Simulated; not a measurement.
The numbers below are computed, except where a source is named.
Neutral titanium, 22 electrons, occupied as [Ar] 3d2 4s1 4d1 (not the ground configuration). Level of theory: scalar-relativistic Kohn-Sham, PBE, spin-unpolarised, spherical densities, point nucleus (a radial shooting solver on a logarithmic mesh with Libxc functionals).

Radial electron density D(r) = 4 pi r^2 rho(r):

```
   r/bohr * D(r) (the largest magnitude, 28, reaches the edge; | marks zero)
 0.007699 |       *
  0.01043 |            *
  0.01414 |                   *
  0.01916 |                            *
  0.02597 |                                      *
   0.0352 |                                               *
  0.04771 |                                                  *
  0.06466 |                                               *
  0.08763 |                                        *
   0.1188 |                                      *
   0.1609 |                                              *
   0.2181 |                                                      *
   0.2933 |                                               *
   0.3975 |                           *
   0.5387 |               *
     0.73 |                  *
   0.9894 |                  *
    1.341 |           *
    1.817 |   *
    2.463 | *
    3.338 |*
    4.524 *
    6.131 *
    8.309 *
    11.26 *
    15.26 *
    20.68 *
    28.03 *
```

D(r) has 4 maxima, at r = 0.0481, 0.227, 0.878, 8.72 bohr, and minima at 0.109, 0.570, 6.59 bohr, inside which lie 2.13, 10.44, 21.17 electrons.

Timing: the calculation behind this took 0.09 s on one thread (processor not recorded).
